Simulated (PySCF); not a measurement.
Positional isomers: quinoline silyl+boryl. Gas-phase values, no solvent. One relaxed conformer stands for each flexible species; it need not be the lowest. Strings in code marks are SMILES.

Quantity: electronic energy of isomers of C9H10BNSi relative to `Bc1cc([SiH3])c2ncccc2c1`, in kcal/mol.

Level 1: B3LYP/3-21G // PBE-D3(BJ)/def2-SVP (PySCF)
Level 2: B3LYP/LANL2DZ // PBE-D3(BJ)/def2-SVP (PySCF)
Level 3: PBE/6-31G* // PBE-D3(BJ)/def2-SVP (PySCF)
Level 4: HF/3-21G // PBE-D3(BJ)/def2-SVP (PySCF)

| species | level 2 | level 3 | level 4 |
|---|---|---|---|
| `Bc1cc([SiH3])cc2cccnc12` | 4.32 | 4.50 | 5.55 |
| `Bc1cc([SiH3])cc2ncccc12` | 2.29 | 3.22 | 6.07 |
| `Bc1cc([SiH3])c2ccccc2n1` | 6.13 | 7.67 | 9.56 |
| `Bc1cc([SiH3])c2cccnc2c1` | 2.98 | 3.56 | 5.78 |
| `Bc1c([SiH3])ccc2cccnc12` | 7.01 | 6.36 | 9.14 |
| `Bc1ccc([SiH3])c2ncccc12` | 0.53 | 0.35 | 1.76 |
| `Bc1ccc([SiH3])c2cccnc12` | 5.54 | 5.32 | 7.05 |
| `Bc1c([SiH3])ccc2ncccc12` | 5.28 | 5.19 | 10.1 |

Task: What does level 1 give for each, and how far do the other levels lie from it on average?

Result: 
- `Bc1cc([SiH3])cc2cccnc12`: 5.48
- `Bc1cc([SiH3])cc2ncccc12`: 5.27
- `Bc1cc([SiH3])c2ccccc2n1`: 8.64
- `Bc1cc([SiH3])c2cccnc2c1`: 5.46
- `Bc1c([SiH3])ccc2cccnc12`: 7.82
- `Bc1ccc([SiH3])c2ncccc12`: 0.27
- `Bc1ccc([SiH3])c2cccnc12`: 6.20
- `Bc1c([SiH3])ccc2ncccc12`: 8.00
Mean absolute difference from level 1, which has limits of its own, over these rows (drawn at random from the members that have all these levels): level 2 1.70 kcal/mol, level 3 1.39 kcal/mol, level 4 0.98 kcal/mol.
